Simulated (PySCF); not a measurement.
C2H4FNOSi, SMILES N(/C=O)=C\[SiH2]F. Atoms are numbered in the order given.

```xyz
10

O      2.8833    -0.8072     0.6089
C      2.4533     0.0637    -0.1025
N      1.1362     0.5450    -0.0637
C      0.1331    -0.2309    -0.2074
Si    -1.5861     0.5391    -0.0183
F     -2.6856    -0.6565    -0.1384
H      3.0845     0.6321    -0.8263
H      0.2758    -1.3081    -0.4380
H     -1.8190     1.5093    -1.1174
H     -1.7030     1.1730     1.3176
```
Charge 0, spin multiplicity 1.

Geometry optimised at B3LYP-D3(BJ)/def2-SVP. The structure was generated by enumeration; whether it is a known compound was not checked. The values are those of a single conformer.

Computed with PBE/def2-TZVP in PySCF.

Atomic charges (e):

```
atom    IAO  Mulliken  Löwdin  meta-Löwdin
----  -----  --------  ------  -----------
O1    -0.38     -0.23    0.14        -0.37
C2     0.30      0.11   -0.40         0.30
N3    -0.24     -0.10    0.14        -0.20
C4    -0.23     -0.14   -0.29        -0.17
Si5    1.06      0.49    0.23         0.90
F6    -0.52     -0.29    0.00        -0.48
H7     0.12      0.08    0.11         0.09
H8     0.14      0.12    0.13         0.11
H9    -0.12     -0.02   -0.03        -0.09
H10   -0.12     -0.02   -0.03        -0.08
```

Q: Give the Mayer and Wiberg (Löwdin basis) orders of the bonds. (An estimate is asked for; the answer gives what the named calculation found.)

A: 
```json
[
 {"bond": "O1–C2", "Mayer": "2.12", "Wiberg": "2.77"},
 {"bond": "C2–N3", "Mayer": "1.08", "Wiberg": "1.50"},
 {"bond": "N3–C4", "Mayer": "1.79", "Wiberg": "2.23"},
 {"bond": "C4–Si5", "Mayer": "0.94", "Wiberg": "1.10"},
 {"bond": "Si5–F6", "Mayer": "1.12", "Wiberg": "1.73"},
 {"bond": "C2–H7", "Mayer": "0.94", "Wiberg": "0.87"},
 {"bond": "C4–H8", "Mayer": "0.91", "Wiberg": "0.86"},
 {"bond": "Si5–H9", "Mayer": "0.92", "Wiberg": "0.93"},
 {"bond": "Si5–H10", "Mayer": "0.93", "Wiberg": "0.93"}
]
```
